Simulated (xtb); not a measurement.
xtb input (GFN2-xTB):

```bash
xtb mol.xyz --gfn 2 --sp --chrg 0 --uhf 2
```
mol.xyz:
```
11

Br     1.79000253     0.14704653    -0.01040223
C     -0.10677223    -0.00877121     0.00062049
C     -0.89744517     1.12829954    -0.04142676
C     -2.27700750     0.95315008    -0.03101091
N     -2.87469481    -0.23615268     0.01670570
C     -2.09042605    -1.31192943     0.05639136
C     -0.70074756    -1.25958913     0.05071433
H     -0.46309834     2.11651064    -0.08091187
H     -2.92819464     1.81998995    -0.06293837
H     -2.59101089    -2.27338597     0.09501211
H     -0.11052992    -2.16363350     0.08424540
```

Output:

```
           -------------------------------------------------
          |                Calculation Setup                |
           -------------------------------------------------

           -------------------------------------------------
          |                 G F N 2 - x T B                 |
           -------------------------------------------------

        Reference                      10.1021/acs.jctc.8b01176
      * Hamiltonian:
        H0-scaling (s, p, d)           1.850000    2.230000    2.230000
        zeta-weighting                 0.500000
      * Dispersion:
        s8                             2.700000
        a1                             0.520000
        a2                             5.000000
        s9                             5.000000
      * Repulsion:
        kExp                           1.500000    1.000000
        rExp                           1.000000
      * Coulomb:
        alpha                          2.000000
        third order                    shell-resolved
        anisotropic                    true
        a3                             3.000000
        a5                             4.000000
        cn-shift                       1.200000
        cn-exp                         4.000000
        max-rad                        5.000000

          ...................................................
          :                      SETUP                      :
          :.................................................:
          :  # basis functions                  38          :
          :  # atomic orbitals                  37          :
          :  # shells                           19          :
          :  # electrons                        36          :
          :  max. iterations                   250          :
          :  Hamiltonian                  GFN2-xTB          :
          :  restarted?                      false          :
          :  GBSA solvation                  false          :
          :  PC potential                    false          :
          :  electronic temp.          300.0000000     K    :
          :  accuracy                    1.0000000          :
          :  -> integral cutoff          0.2500000E+02      :
          :  -> integral neglect         0.1000000E-07      :
          :  -> SCF convergence          0.1000000E-05 Eh   :
          :  -> wf. convergence          0.1000000E-03 e    :
          :  Broyden damping             0.4000000          :
          :  net charge                          0          :
          :  unpaired electrons                  2          :
          ...................................................

 iter      E             dE          RMSdq      gap      omega  full diag
   1    -19.7758766 -0.197759E+02  0.534E+00    0.00       0.0  T
   2    -19.6448434  0.131033E+00  0.588E+00    0.87       1.0  T
   3    -19.8283595 -0.183516E+00  0.333E+00    0.60       1.0  T
   4    -19.8550367 -0.266771E-01  0.195E+00    0.22       1.0  T
   5    -19.8420415  0.129951E-01  0.152E+00    0.27       1.0  T
   6    -19.8485635 -0.652195E-02  0.186E+00    0.30       1.0  T
   7    -19.8627962 -0.142327E-01  0.254E-01    0.30       1.0  T
   8    -19.8622656  0.530558E-03  0.411E-01    0.30       1.0  T
   9    -19.8628489 -0.583284E-03  0.170E-01    0.31       1.0  T
  10    -19.8625470  0.301884E-03  0.301E-01    0.29       1.0  T
  11    -19.8625326  0.144583E-04  0.306E-01    0.30       1.0  T
  12    -19.8615882  0.944335E-03  0.543E-01    0.31       1.0  T
  13    -19.8629273 -0.133908E-02  0.502E-02    0.30       1.0  T
  14    -19.8629366 -0.928429E-05  0.222E-02    0.30       1.4  T
  15    -19.8629365  0.620200E-07  0.226E-02    0.30       1.3  T
  16    -19.8629386 -0.208924E-05  0.584E-03    0.30       5.2  T
  17    -19.8629388 -0.139608E-06  0.200E-04    0.30     150.5  T
  18    -19.8629388  0.596659E-08  0.118E-03    0.30      25.6  T
  19    -19.8629388 -0.611864E-08  0.227E-05    0.30    1331.0  T

   *** convergence criteria satisfied after 19 iterations ***

         #    Occupation            Energy/Eh            Energy/eV
      -------------------------------------------------------------
         1        2.0000           -0.8452347             -23.0000
       ...           ...                  ...                  ...
        13        2.0000           -0.4638366             -12.6216
        14        2.0000           -0.4589928             -12.4898
        15        2.0000           -0.4306557             -11.7187
        16        1.9988           -0.4204591             -11.4413
        17        1.8258           -0.4155151             -11.3067
        18        1.1754           -0.4125665             -11.2265
        19        0.9972           -0.2635896              -7.1726 (HOMO)
        20        0.0028           -0.2523978              -6.8681 (LUMO)
        21                         -0.2046948              -5.5700
        22                         -0.1324149              -3.6032
        23                          0.0265829               0.7234
        24                          0.0274674               0.7474
       ...                                ...                  ...
        37                          0.5898038              16.0494
      -------------------------------------------------------------
                  HL-Gap            0.0111918 Eh            0.3045 eV
             Fermi-level           -0.3360154 Eh           -9.1434 eV

 transition dipole moment (au) for excitation:          18          19
     X       Y       Z
  -0.0003  -0.0043  -0.1098  total (au/Debye):    0.110   0.279
 dE (eV)             :    4.054
 oscillator strength :  0.16973E-02

 SCC (total)                   0 d,  0 h,  0 min,  0.008 sec
 SCC setup                      ...        0 min,  0.000 sec (  0.817%)
 Dispersion                     ...        0 min,  0.000 sec (  0.603%)
 classical contributions        ...        0 min,  0.000 sec (  0.151%)
 integral evaluation            ...        0 min,  0.001 sec ( 12.176%)
 iterations                     ...        0 min,  0.004 sec ( 49.528%)
 molecular gradient             ...        0 min,  0.002 sec ( 22.811%)
 printout                       ...        0 min,  0.001 sec ( 13.836%)

         :::::::::::::::::::::::::::::::::::::::::::::::::::::
         ::                     SUMMARY                     ::
         :::::::::::::::::::::::::::::::::::::::::::::::::::::
         :: total energy             -19.595059290737 Eh    ::
         :: gradient norm              0.084929461151 Eh/a0 ::
         :: HOMO-LUMO gap              0.304545241872 eV    ::
         ::.................................................::
         :: SCC energy               -19.862929233620 Eh    ::
         :: -> isotropic ES            0.005843350670 Eh    ::
         :: -> anisotropic ES          0.001278223257 Eh    ::
         :: -> anisotropic XC          0.007526228839 Eh    ::
         :: -> dispersion             -0.009321096023 Eh    ::
         :: repulsion energy           0.267869942883 Eh    ::
         :: add. restraining           0.000000000000 Eh    ::
         :: total charge               0.000000000000 e     ::
         :::::::::::::::::::::::::::::::::::::::::::::::::::::

           -------------------------------------------------
          |                Property Printout                |
           -------------------------------------------------

    * Orbital Energies and Occupations

         #    Occupation            Energy/Eh            Energy/eV
      -------------------------------------------------------------
         1        2.0000           -0.8452347             -23.0000
       ...           ...                  ...                  ...
         7        2.0000           -0.5505549             -14.9814
         8        2.0000           -0.5341891             -14.5360
         9        2.0000           -0.5210895             -14.1796
        10        2.0000           -0.5204346             -14.1617
        11        2.0000           -0.5023377             -13.6693
        12        2.0000           -0.4894795             -13.3194
        13        2.0000           -0.4638366             -12.6216
        14        2.0000           -0.4589928             -12.4898
        15        2.0000           -0.4306557             -11.7187
        16        1.9988           -0.4204591             -11.4413
        17        1.8258           -0.4155151             -11.3067
        18        1.1754           -0.4125665             -11.2265
        19        0.9972           -0.2635896              -7.1726 (HOMO)
        20        0.0028           -0.2523978              -6.8681 (LUMO)
        21                         -0.2046948              -5.5700
        22                         -0.1324149              -3.6032
        23                          0.0265829               0.7234
        24                          0.0274674               0.7474
        25                          0.0277940               0.7563
        26                          0.0698274               1.9001
        27                          0.1079856               2.9384
        28                          0.1294450               3.5224
        29                          0.1406533               3.8274
        30                          0.1814804               4.9383
       ...                                ...                  ...
        37                          0.5898038              16.0494
      -------------------------------------------------------------
                  HL-Gap            0.0111918 Eh            0.3045 eV
             Fermi-level           -0.3360154 Eh           -9.1434 eV

     #   Z          covCN         q      C6AA      α(0)
     1  35 Br       1.057    -0.119   188.309    22.126
     2   6 C        2.924     0.035    27.225     8.557
     3   6 C        2.979    -0.041    29.001     8.834
     4   6 C        2.910     0.029    27.361     8.577
     5   7 N        1.832    -0.136    24.715     7.367
     6   6 C        2.910     0.029    27.361     8.577
     7   6 C        2.979    -0.041    29.001     8.834
     8   1 H        0.926     0.062     2.180     2.309
     9   1 H        0.925     0.060     2.198     2.318
    10   1 H        0.925     0.060     2.198     2.318
    11   1 H        0.926     0.062     2.180     2.309

 Mol. C6AA /au·bohr⁶  :       2604.074818
 Mol. C8AA /au·bohr⁸  :      87099.466828
 Mol. α(0) /au        :         82.125207

Wiberg/Mayer (AO) data.
largest (>0.10) Wiberg bond orders for each atom

 ---------------------------------------------------------------------------
     #   Z sym  total        # sym  WBO       # sym  WBO       # sym  WBO
 ---------------------------------------------------------------------------
     1  35 Br   1.093 --     2 C    0.966
     2   6 C    3.735 --     3 C    1.261     7 C    1.261     1 Br   0.966
     3   6 C    3.920 --     4 C    1.496     2 C    1.261     8 H    0.956
     4   6 C    3.930 --     3 C    1.496     5 N    1.296     9 H    0.940
     5   7 N    2.959 --     6 C    1.296     4 C    1.296
     6   6 C    3.930 --     7 C    1.496     5 N    1.296    10 H    0.940
     7   6 C    3.920 --     6 C    1.496     2 C    1.261    11 H    0.956
     8   1 H    0.992 --     3 C    0.956
     9   1 H    0.988 --     4 C    0.940
    10   1 H    0.988 --     6 C    0.940
    11   1 H    0.992 --     7 C    0.956
 ---------------------------------------------------------------------------

Topologies differ in total number of bonds
Writing topology from bond orders to xtbtopo.mol

molecular dipole:
                 x           y           z       tot (Debye)
 q only:       -0.481      -0.040       0.003
   full:       -0.796      -0.065       0.005       2.030
molecular quadrupole (traceless):
Note: The following floating-point exceptions are signalling: IEEE_UNDERFLOW_FLAG IEEE_DENORMAL
normal termination of xtb
                xx          xy          yy          xz          yz          zz
 q only:       -3.069      -0.608       4.272       0.028      -0.211      -1.203
  q+dip:       -6.208      -1.180       8.032       0.057      -0.380      -1.824
   full:       -6.238      -1.074       6.723       0.057      -0.277      -0.485

           -------------------------------------------------
          | TOTAL ENERGY              -19.595059290737 Eh   |
          | GRADIENT NORM               0.084929461151 Eh/α |
          | HOMO-LUMO GAP               0.304545241872 eV   |
           -------------------------------------------------

------------------------------------------------------------------------
------------------------------------------------------------------------
 total:
 SCF:
```
